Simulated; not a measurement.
# Nudged elastic band run: LiZn12

input.yaml

```yaml
crystal:
  lattice:
    - [5.32, 0.0, 0.0]
    - [-3.99, 6.910883, 0.0]
    - [0.0, 0.0, 4.93696]
  atoms:
    - { symbol: Zn, position: [-0.13880827, -0.03012674, 0.22793928] }
    - { symbol: Zn, position: [0.34374542, 0.25162421, 0.27200168] }
    - { symbol: Zn, position: [-0.038323, 0.33121437, 0.05473164] }
    - { symbol: Zn, position: [0.1883178, 0.48613479, 0.5909955] }
    - { symbol: Zn, position: [0.01584634, 0.73630255, -0.08916106] }
    - { symbol: Zn, position: [0.2430107, 0.89006918, 0.44638544] }
    - { symbol: Zn, position: [0.4957669, 0.02210098, -0.03407155] }
    - { symbol: Zn, position: [0.70902556, 0.19956522, 0.53475043] }
    - { symbol: Zn, position: [0.56210716, 0.42731717, -0.1624306] }
    - { symbol: Zn, position: [0.80349953, 0.56095615, 0.36409109] }
    - { symbol: Zn, position: [0.40065578, 0.66047507, 0.13633503] }
    - { symbol: Zn, position: [0.64300137, 0.79459154, 0.66273747] }
    - { symbol: Li, position: [0.10257902, 0.11099162, 0.74988984] }
basis:
  ecutwfc: 420.0
kpoints:
  mp_grid: { grid: [5, 3, 4] }
hamiltonian:
  xc: pbesol
scf:
  occupations: { method: gaussian, width: 0.15 }
  lower_state_search: "off"
neb:
  images: 5
  f_tol: 0.05
  initial_path: idpp
  max_iterations: 73
  final_atoms:
    - { symbol: Zn, position: [-0.1396318, -0.02990455, -0.22597125] }
    - { symbol: Zn, position: [0.34404418, 0.25166972, 0.72819867] }
    - { symbol: Zn, position: [-0.03659083, 0.33235477, -0.05390507] }
    - { symbol: Zn, position: [0.18942701, 0.48536441, 0.41135707] }
    - { symbol: Zn, position: [0.01532247, 0.73552621, 0.09063832] }
    - { symbol: Zn, position: [0.24106668, 0.8906952, 0.55514841] }
    - { symbol: Zn, position: [0.49543332, 0.02210389, 0.0359421] }
    - { symbol: Zn, position: [0.70886799, 0.19920473, 0.46639064] }
    - { symbol: Zn, position: [0.56168474, 0.42690327, 0.16212227] }
    - { symbol: Zn, position: [0.80341181, 0.56064866, 0.63768755] }
    - { symbol: Zn, position: [0.40052104, 0.66218288, -0.13686057] }
    - { symbol: Zn, position: [0.64282876, 0.7954795, 0.33863266] }
    - { symbol: Li, position: [0.10220819, 0.11135608, 1.25034725] }
  order_check: true
```

Run as:

```bash
$ dft run input.yaml --threads 4 --pin off --max-ram 10240MiB --backend cpu --events-out ev --progress --plain --runs-dir out
```

Output, in part (warnings, iteration lines):

```
NEB end point (image 0): max|allowed force component| = 1.280e-2 eV/Å (the criterion of neb.relax_end_points is 1.000e-2)
NEB end point (image 6): max|allowed force component| = 2.817e-2 eV/Å (the criterion of neb.relax_end_points is 1.000e-2)
NEB iter   1: max|band force component| = 4.828e0 eV/Å  barrier→ = 4.5310 eV  barrier← = 4.5307 eV  Δτ_max = 0.1037 Å  (63 SCF iters)
NEB iter   2: max|band force component| = 1.218e0 eV/Å  barrier→ = 3.6196 eV  barrier← = 3.6194 eV  Δτ_max = 0.1942 Å  (44 SCF iters)
NEB iter   3: max|band force component| = 6.056e-1 eV/Å  barrier→ = 3.1669 eV  barrier← = 3.1666 eV  Δτ_max = 0.1913 Å  (50 SCF iters)
NEB iter   4: max|band force component| = 6.876e-1 eV/Å  barrier→ = 2.7293 eV  barrier← = 2.7290 eV  Δτ_max = 0.0986 Å  (46 SCF iters)
NEB iter   5: max|band force component| = 6.747e-1 eV/Å  barrier→ = 2.5120 eV  barrier← = 2.5117 eV  Δτ_max = 0.0991 Å  (43 SCF iters)
NEB iter   6: max|band force component| = 5.721e-1 eV/Å  barrier→ = 2.3586 eV  barrier← = 2.3584 eV  Δτ_max = 0.1951 Å  (42 SCF iters)
NEB iter   7: max|band force component| = 3.745e-1 eV/Å  barrier→ = 2.1324 eV  barrier← = 2.1321 eV  CI = image 3  Δτ_max = 0.1964 Å  (48 SCF iters)
NEB iter   8: max|band force component| = 2.904e-1 eV/Å  barrier→ = 2.0549 eV  barrier← = 2.0546 eV  CI = image 3  Δτ_max = 0.1952 Å  (44 SCF iters)
[... lines left out ...]
NEB iter  63: max|band force component| = 9.803e-1 eV/Å  barrier→ = 1.7537 eV  barrier← = 1.7534 eV  CI = image 4  Δτ_max = 0.1980 Å  (44 SCF iters)
```

The run was cut off at its time limit. The band didn't meet its force threshold, so its energies are provisional: the largest band force was still 0.98 eV/Å, and over the last iterations the top moved between 1.63 and 1.75 eV. Neighbouring images lie up to 3.7 Å apart, so the band is torn or far too coarse. Limits of this set-up: coarse k mesh.

Final band:

```
image  path coordinate (Å)  energy (eV)
    0                 0.00         0.00
    1                 3.70         1.11
    2                 7.41         0.83
    3                11.11         0.12
    4                14.80         1.75
    5                18.46         0.27
    6                22.12         0.00
```

The run took 58 min on 4 threads of Intel(R) Xeon(R) 6975P-C (Granite Rapids), on a shared host, peak memory 3.2 GiB.
